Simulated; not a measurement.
The actinium anion Ac- inside a hard spherical wall (all orbitals vanish at R), configuration held at [Rn] 6d2 7s2 and not refilled when levels cross. Calculated with a radial shooting solver on a logarithmic mesh with Libxc functionals: scalar-relativistic Kohn-Sham, PBE, spin-polarised, spherical densities, finite nucleus; open shells are filled with parallel spins first (spin-orbit coupling, left out, can overturn this in heavy ions); Fermi nuclear charge, rms radius 5.6697 fm. Eigenvalues in eV for spin up, with the zero of energy where the potential of the charges vanishes at infinity; a dash marks a level that is unbound or too diffuse for the functional's potential to be trusted. A positive occupied level is held by the wall or, in an anion where self-interaction has pushed it up, behind a barrier. The pressure on the wall is -dE/dV.

| R (bohr) | E (hartree) | kinetic (hartree) | e(6s) | e(6p) | e(7s) | e(6d) | e(7p, empty) | e(7d, empty) | pressure (GPa) |
|---|---|---|---|---|---|---|---|---|---|
| 15 | -25691.4834 | 29790.495 | -35.549 | -15.317 | -0.089 | 1.836 | 1.948 | 3.574 | 0.00967 |
| 7 | -25691.3313 | 29791.097 | -31.549 | -11.518 | 3.160 | 5.205 | 7.172 | 15.120 | 5.19 |
| 5 | -25690.7359 | 29793.265 | -26.075 | -6.563 | 11.009 | 11.049 | 19.155 | 34.481 | 64.3 |
| 4 | -25689.3949 | 29798.348 | -19.438 | -0.265 | 25.172 | 19.790 | 38.831 | 61.813 | 352 |
| 3.5 | -25687.6189 | 29804.942 | -13.336 | 6.172 | 41.339 | 29.075 | 59.652 | 88.671 | 967 |
| 3 | -25683.7019 | 29818.759 | -3.079 | 18.111 | 72.328 | 46.432 | 97.497 | 135.15 | 3020 |
| 2.5 | -25674.1225 | 29850.676 | 17.130 | 43.359 | 136.22 | 82.413 | 172.18 | 222.60 | 11200 |
| 2 | -25646.7855 | 29937.559 | 68.396 | 108.29 | 284.66 | 168.26 | 339.29 | 408.86 | 54300 |
| 1.5 | -25548.2941 | 30225.656 | 244.12 | 318.35 | 699.73 | 414.05 | 789.69 | 885.61 | 390000 |

Cost: 9 timed runs behind this took 0.32 to 0.37 s of wall time each (median 0.33 s), on one thread (processor not recorded).
